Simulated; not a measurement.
All-electron atom: the thorium ion Th65+ in [Ar] 3d7. Method: Dirac Kohn-Sham, LB94 model potential, spin-unpolarised, spherical densities, finite nucleus; open shells fill j = l - 1/2 first; Fermi nuclear charge, rms radius 5.7848 fm; computed with a radial shooting solver on a logarithmic mesh with Libxc functionals.

Spin-orbit splittings of the eigenvalues, e(l+1/2) - e(l-1/2), with zeta = 2 splitting/(2l+1) and mean radii in bohr:

| shell | occ. | splitting (eV) | zeta (eV) | <r> j=l-1/2 | <r> j=l+1/2 |
|---|---|---|---|---|---|
| 2p | 6 | 3486 | 2324 | 0.04715 | 0.05699 |
| 3p | 6 | 858.4 | 572.3 | 0.1380 | 0.1541 |
| 3d | 7 | 182.9 | 73.15 | 0.1320 | 0.1368 |

The calculation behind this took 0.07 s (wall time) on one thread (processor not recorded).
